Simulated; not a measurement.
[Pd(edt)2]2- (C4H4PdS4²⁻). The state is a singlet with charge -2. Geometry PBE-D4/def2-SVPD, basis def2-TZVPD.

| atom | x (Å) | y (Å) | z (Å) |
| --- | --- | --- | --- |
| Pd1 | 0.000 | 0.000 | 0.000 |
| S2 | -0.420 | -0.798 | -2.186 |
| C3 | 1.136 | -1.512 | -2.620 |
| C4 | 2.216 | -1.522 | -1.792 |
| S5 | 2.211 | -0.823 | -0.170 |
| H6 | 1.200 | -1.966 | -3.626 |
| H7 | 3.166 | -1.985 | -2.120 |
| S8 | 0.420 | 0.798 | 2.187 |
| C9 | -1.136 | 1.512 | 2.620 |
| C10 | -2.216 | 1.522 | 1.792 |
| S11 | -2.211 | 0.823 | 0.170 |
| H12 | -1.200 | 1.966 | 3.626 |
| H13 | -3.166 | 1.985 | 2.120 |

| run | HOMO (eV) | LUMO (eV) |
| --- | --- | --- |
| A | 3.67 | 5.08 |
| B | 2.81 | 5.42 |
| C | 3.20 | 5.17 |
| D | 1.65 | 5.78 |
| E | 3.78 | 4.93 |
| F | 3.55 | 5.02 |

In the def2 sets Pd takes a core potential; there is no spin–orbit coupling. HSE06 is defined as in plane-wave codes, on full-range PBE exchange. A multiply charged anion in the gas phase is held together partly by the finite basis.

Problem. The runs used B97M-V, CAM-B3LYP, HSE06, PBE, PBE0, r2SCAN. Estimate which is which.

Solution. A r2SCAN (0 % exact exchange); B PBE0 (25 % exact exchange); C HSE06 (range-separated); D CAM-B3LYP (range-separated); E PBE (0 % exact exchange); F B97M-V (0 % exact exchange). Exact exchange lowers occupied and raises empty levels; among semilocal functionals meta-GGAs tend to open the gap a little, and such runs are hard to tell apart. The gap grows from 1.14 eV (PBE) to 4.12 eV (CAM-B3LYP). At r2SCAN-D4/def2-TZVPD, PBE0-D4/def2-TZVPD, HSE06-D4/def2-TZVPD, CAM-B3LYP-D4/def2-TZVPD and others the highest occupied level of the charge -2 singlet lies above zero (up to 3.78 eV). The electron is either unbound and held by the finite basis, or the level is raised by self-interaction error.

Run times: 6 timed runs behind this (inputs of 13 atoms) needed 5.5 to 18 s of wall time each (median 11 s), on 4 threads of AMD EPYC 9R45. Of these: PBE-D4/def2-TZVPD single point, 5.5 s; PBE0-D4/def2-TZVPD single point, 10 s; r2SCAN-D4/def2-TZVPD single point, 11 s; CAM-B3LYP-D4/def2-TZVPD single point, 13 s; B97M-V/def2-TZVPD single point, 18 s. Launch command: `dft run in.yaml --threads 4 --pin off --events-out ev --progress --plain --max-ram 8704MiB`. The times give a sense of scale, and aren't a controlled comparison. The hosts were shared with other jobs. The program was a development build.
